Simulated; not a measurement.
Ideal-gas functions of CH4FIn (`F[CH2][InH2]`) at 800 K and 1 bar, from a frequency run at PBE0-D4/def2-TZVP.

Molar mass 149.86 g/mol, point group Cs (symmetry number 1), electronic degeneracy 1, moments of inertia 17.52, 185.351, 199.736 u Å². Harmonic wavenumbers (cm⁻¹, unscaled): 103, 183, 344, 443, 515, 593, 666, 1045, 1247, 1257, 1458, 1800, 1826, 3031, 3085.

Use S(trans) = R[1.5 ln M + 2.5 ln T − 1.1517]; rotational temperatures θ = 24.2544 K / I; S(rot) = R[ln(√π/σ · √(T³/θAθBθC)) + 1.5]; for each mode x = 1.438777 ν̃/T, S = R[x/(eˣ − 1) − ln(1 − e⁻ˣ)] and H = RT x/(eˣ − 1); 1 cm⁻¹ = 0.0119627 kJ/mol; R = 8.31446 J/(mol·K).

Task: By hand: the entropy, in J/(mol·K).

Result: Translation 191.9. Rotation: θ = 1.3844, 0.1309, 0.1214 K, giving 116.5. Vibration, mode by mode: 22.35, 17.59, 12.44, 10.42, 9.24, 8.16, 7.29, 4.19, 3.15, 3.10, 2.33, 1.43, 1.38, 0.23, 0.21, in all 103.5. Electronic 0.0. Sum 411.9 J/(mol·K).

Task: By hand: H − E and G − E in kJ/mol, counted from the electronic energy.

Result: Zero-point energy ½ × 17596 × 0.0119627 = 105.2; thermal vibration 41.2; translation, rotation and pV give 4 RT = 26.6. H − E = 173.0 kJ/mol, and G − E = 173.0 − 800 × 411.9/1000 = -156.5 kJ/mol.

Vibration gives 25 % of the entropy, 22.3 J/(mol·K) of it from the mode under 150 cm⁻¹: soft modes count most, and the harmonic formula is weakest for them.

Wall-clock times of runs on this molecule (7 atoms): PBE0-D4/def2-TZVP relaxation, 48 s; PBE0-D4/def2-TZVP vibrational analysis, 1.8 min. They ran on 2 threads of Intel Xeon at 2.7 GHz. The hosts were shared, and the program was a development build.
